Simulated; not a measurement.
Reactions of H6O2Si2Sn (`[SiH3][O][Sn][O][SiH3]`).

Program: an electronic-structure code. Geometries: PBE0-D4/def2-TZVP. ΔE: electronic, gas phase. CBS: MP2 limit from def2 TZ/QZ plus the TZ coupled-cluster correction, frozen cores. Elements past krypton have def2 core potentials. For Br, Ga, Ge, In, Sn outer-core shells are correlated without core-valence functions, which leaves a few kJ/mol of doubt a bond. Scalar relativity is left out up to krypton. Each species was taken in one conformer, which may not be the lowest.

| reaction | HF/CBS(def2) (kcal/mol) | CCSD(T)/CBS(def2) (kcal/mol) |
| --- | --- | --- |
| `[SiH3][O][Sn][O][SiH3]` + `C=C[Si](O)(Cl)Cl` → `[SiH3][O][Sn][Cl]` + `C=C[Si](O)(Cl)O[SiH3]` | -22.8 | -17.6 |
| `[SiH3][O][Sn][O][SiH3]` + `C[SiH](O)O` → `C[SiH](O)O[SiH3]` + `[OH][Sn][O][SiH3]` | -0.2 | 0.1 |
| `[SiH3][O][Sn][O][SiH3]` + `F[SiH]1[O][GeH2]1` → `F[Si@H]1[O][Ge@H]1[SiH3]` + `[OH][Sn][O][SiH3]` | 26.1 | 18.7 |
| `[SiH3][O][Sn][O][SiH3]` + `CO[SiH](O)Cl` → `CO[SiH](Cl)O[SiH3]` + `[OH][Sn][O][SiH3]` | -0.1 | 0.2 |
| `[SiH3][O][Sn][O][SiH3]` + `C[S][GaH2]` → `[SiH3]C[S][GaH2]` + `[OH][Sn][O][SiH3]` | 32.5 | 25.5 |
| `[SiH3][O][Sn][O][SiH3]` + `[NH2][In]([OH])[SH]` → `[NH2][In]([SH])[O][SiH3]` + `[OH][Sn][O][SiH3]` | -0.7 | -0.8 |
| `[SiH3][O][Sn][O][SiH3]` + `[NH2][InH][Br]` → `[NH2][Sn][O][SiH3]` + `[SiH3][O][InH][Br]` | 3.2 | 3.7 |
| `[SiH3][O][Sn][O][SiH3]` + `OBN[SiH3]` → `OBN([SiH3])[SiH3]` + `[OH][Sn][O][SiH3]` | 18.4 | 13.4 |
| `[SiH3][O][Sn][O][SiH3]` + `[F][ZnH]` → `[F][Sn][O][SiH3]` + `[SiH3][O][ZnH]` | -3.2 | -1.4 |
| `[SiH3][O][Sn][O][SiH3]` + `C#C[SiH2]S` → `C#C[SiH2]S[SiH3]` + `[OH][Sn][O][SiH3]` | 15.8 | 9.3 |

Largest T1 diagnostic: 0.018, for `[F][ZnH]`.

Wall times of runs on species here (3 to 14 atoms): PBE0-D4/def2-TZVP relaxation (25 runs), 4.9 s to 2 min each on 2 to 4 threads, plus one NVIDIA H100 GPU for 8 of the runs; PBE0-D4/def2-TZVP vibrational analysis (14 runs), 9.5 s to 2.8 min each on 2 to 4 threads, plus one NVIDIA H100 GPU for 2 of the runs. They ran on various AMD EPYC, Arm Neoverse and Intel Xeon processors (where recorded). Some hosts and some GPUs were shared with other jobs. The program was a development build.
